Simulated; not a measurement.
Values are calculated unless marked as measured or tabulated.
All-electron atom: the dubnium ion Db2+ in [Rn] 5f14 6d2 7s1. Level of theory: scalar-relativistic Kohn-Sham, PBE, spin-polarised, spherical densities, finite nucleus; open shells are filled with parallel spins first (spin-orbit coupling, left out, can overturn this in heavy ions); Fermi nuclear charge, rms radius 5.96 fm (estimated from 0.836 A^(1/3) + 0.57 fm) (a radial shooting solver on a logarithmic mesh with Libxc functionals).

Radial electron density D(r) = 4 pi r^2 rho(r):

| r (bohr) | D(r) (e/bohr) | spin D(r) |
|---|---|---|
| 0.001039 | 47.91 | 0.00165 |
| 0.001219 | 56.75 | 0.00193 |
| 0.001419 | 66.20 | 0.00221 |
| 0.001665 | 77.22 | 0.00252 |
| 0.001939 | 88.59 | 0.00282 |
| 0.002257 | 100.6 | 0.00309 |
| 0.002648 | 113.6 | 0.00334 |
| 0.003083 | 125.8 | 0.00349 |
| 0.003618 | 137.7 | 0.00353 |
| 0.004212 | 147.5 | 0.00342 |
| 0.004943 | 155.1 | 0.00309 |
| 0.005754 | 159.2 | 0.00255 |
| 0.006753 | 159.6 | 0.00177 |
| 0.007861 | 156.4 | 0.000863 |
| 0.009152 | 150.5 | -0.0000788 |
| 0.01074 | 143.2 | -0.000903 |
| 0.0125 | 137.9 | -0.00127 |
| 0.01467 | 137.2 | -0.000893 |
| 0.01708 | 143.7 | 0.000412 |
| 0.02004 | 158.8 | 0.00288 |
| 0.02334 | 178.9 | 0.00614 |
| 0.02738 | 200.2 | 0.0102 |
| 0.03188 | 213.3 | 0.0146 |
| 0.03711 | 213.8 | 0.0197 |
| 0.04355 | 200.5 | 0.0268 |
| 0.0507 | 182.3 | 0.0363 |
| 0.0595 | 170.6 | 0.0483 |
| 0.06927 | 176.0 | 0.0568 |
| 0.08129 | 195.7 | 0.0540 |
| 0.09463 | 211.3 | 0.0342 |
| 0.111 | 205.5 | 0.00183 |
| 0.1293 | 178.1 | -0.0177 |
| 0.1505 | 149.1 | -0.00338 |
| 0.1766 | 140.6 | 0.0454 |
| 0.2056 | 153.3 | 0.0847 |
| 0.2413 | 161.6 | 0.0754 |
| 0.2809 | 143.3 | 0.0309 |
| 0.3296 | 103.8 | 0.0149 |
| 0.3837 | 72.39 | 0.0680 |
| 0.4503 | 60.75 | 0.148 |
| 0.5243 | 61.62 | 0.165 |
| 0.6103 | 59.67 | 0.105 |
| 0.7162 | 49.95 | 0.0290 |
| 0.8338 | 38.20 | 0.0318 |
| 0.9785 | 27.88 | 0.168 |
| 1.139 | 20.52 | 0.434 |
| 1.337 | 14.26 | 0.825 |
| 1.556 | 9.364 | 1.21 |
| 1.826 | 5.565 | 1.49 |
| 2.126 | 3.279 | 1.52 |
| 2.475 | 1.938 | 1.32 |
| 2.904 | 1.094 | 0.932 |
| 3.381 | 0.5796 | 0.546 |
| 3.968 | 0.2500 | 0.245 |
| 4.619 | 0.09015 | 0.0897 |
| 5.421 | 0.02286 | 0.0228 |
| 6.311 | 0.004387 | 0.00439 |
| 7.405 | 0.0005064 | 0.000506 |

D(r) has 5 maxima, at r = 0.00633, 0.0345, 0.0993, 0.236, 0.546 bohr, and minima at 0.0138, 0.0614, 0.171, 0.465 bohr, inside which lie 1.79, 10.66, 30.32, 63.03 electrons.

Timing: the run behind this took 0.48 s of wall time on one thread (processor not recorded).
